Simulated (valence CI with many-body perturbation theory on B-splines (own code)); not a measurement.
**Fm³⁵⁺: fill in the table**

Method: relativistic CI+MBPT: five valence electrons over a frozen Dirac-Fock core [Kr] 4d10 4f14, radial functions for each j: 9 s, 9 p, 8 d, 6 f, 3 g, 1 h, with the one-electron correlation potential Σ1 (screened to all orders), the two-electron term Σ2, the three-electron term Σ3, Breit, model QED; selected single and double excitations, second order for the rest (own B-spline code, finite nucleus).

The last digits are not significant, and no measured levels were compared; by estimate large intervals hold to a few tenths of a per cent, small ones and those within an open d or f shell to about a per cent. The list stops below the first excitations out of the core.

```json
{"Level": "(5s^2 5p1/2^2 5p3/2) J=3/2", "E (cm⁻¹)": "0"}
{"Level": "(5s^2 5p1/2 5p3/2^2) J=3/2", "E (cm⁻¹)": "951760"}
{"Level": "(5s^2 5p1/2 5p3/2^2) J=5/2", "E (cm⁻¹)": "982260"}
{"Level": "(5s^2 5p1/2 5p3/2^2) J=1/2", "E (cm⁻¹)": "?"}
{"Level": "(5s^2 5p1/2^2 5d3/2) J=3/2", "E (cm⁻¹)": "?"}
{"Level": "(5s^2 5p1/2^2 5d5/2) J=5/2", "E (cm⁻¹)": "1260500"}
{"Level": "(5s 5p1/2^2 5p3/2^2) J=5/2", "E (cm⁻¹)": "?"}
{"Level": "(5s 5p1/2^2 5p3/2^2) J=1/2", "E (cm⁻¹)": "1719800"}
{"Level": "(5s 5p1/2^2 5p3/2^2) J=3/2", "E (cm⁻¹)": "1727400"}
```

Levels are named by their leading jj configuration (3d3/2^4 stands for four electrons in 3d with j = 3/2), which in mixed levels can hold well under half, so a name can repeat and another be missing.

**Question.** The levels stand in rising order. What does the calculation give for the missing energies?

**Answer.** (5s^2 5p1/2 5p3/2^2) J=1/2 1022200; (5s^2 5p1/2^2 5d3/2) J=3/2 1047100; (5s 5p1/2^2 5p3/2^2) J=5/2 1634400.

Timing: the run behind this took 2.8 min of wall time on one thread of Arm Neoverse V1. The host was shared with other jobs, which can slow a run.
